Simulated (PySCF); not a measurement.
Isomers of C5H7NO, one GFN2-xTB conformer each. Single-point energies are computed at PBE0/pcSseg-1 (PySCF, gas phase, no added dispersion term), electronic only.

| SMILES | GFN2-xTB relative energy (kJ/mol) |
| --- | --- |
| C#CC(=O)N(C)C | 36.7 |
| CCC(=O)CC#N | 0.0 |
| O=CN[C@H]1C=CC1 | 16.0 |
| C=C(C#N)OCC | 61.8 |
| C=CNC(=O)C=C | 4.1 |

Conformers: `[CH:1]#[C:2][C:3](=[O:4])[N:5]([CH3:6])[CH3:7]` with C2–C3–N5–C6 0°; `[CH3:1][CH2:2][C:3](=[O:4])[CH2:5][C:6]#[N:7]` with C1–C2–C3–O4 -1°, C2–C3–C5–C6 54°; `[O:1]=[CH:2][NH:3][C@H:4]1[CH:5]=[CH:6][CH2:7]1` with O1–C2–N3–C4 1°, C2–N3–C4–C5 135°; `[CH2:1]=[C:2]([C:3]#[N:4])[O:5][CH2:6][CH3:7]` with C1–C2–O5–C6 180°, C2–O5–C6–C7 180°; `[CH2:1]=[CH:2][NH:3][C:4](=[O:5])[CH:6]=[CH2:7]` with C1–C2–N3–C4 180°, C2–N3–C4–O5 0°, N3–C4–C6–C7 180°.

What does PBE0/pcSseg-1 give for the same structures?

```tsv
SMILES	PBE0/pcSseg-1 E (Eh)	PBE0/pcSseg-1 (kJ/mol)	GFN2-xTB (kJ/mol)	point group
CCC(=O)CC#N	-324.28731	0.0	0.0	C1
C=CNC(=O)C=C	-324.27999	19.2	4.1	Cs
O=CN[C@H]1C=CC1	-324.26011	71.4	16.0	–
C=C(C#N)OCC	-324.24856	101.8	61.8	Cs
C#CC(=O)N(C)C	-324.23672	132.8	36.7	Cs
```

Both levels put the same isomer lowest; measured from each level's own lowest isomer, the values differ by up to 96.1 kJ/mol (C#CC(=O)N(C)C: 36.7 against 132.8). As drawn, the lowest has a C≡N group, which the highest lacks; the highest has a C≡C bond and a C(=O)–N unit, which the lowest lacks.

Which frontier levels, dipoles and rotational constants go with these structures?

```
         SMILES  HOMO (eV, PBE0/pcSseg-1)  LUMO (eV)  dipole (D)     A, B, C (MHz)
    CCC(=O)CC#N                     -7.99      -1.14        2.92  4702, 1704, 1369
   C=CNC(=O)C=C                     -6.75      -1.43        3.34  9180, 1381, 1200
O=CN[C@H]1C=CC1                     -7.24      -0.04        3.88  8032, 1558, 1507
    C=C(C#N)OCC                     -7.25      -1.25        2.58  4453, 1854, 1331
  C#CC(=O)N(C)C                     -7.20      -0.79        4.07  4496, 2230, 1519
```

Cost: 5 timed runs behind this (PBE0/pcSseg-1 NMR shielding; inputs of 14 atoms) took 12 to 64 s of wall time each (median 29 s), on one thread of various Intel Xeon processors (where recorded). Some hosts were shared with other jobs, which can slow a run.
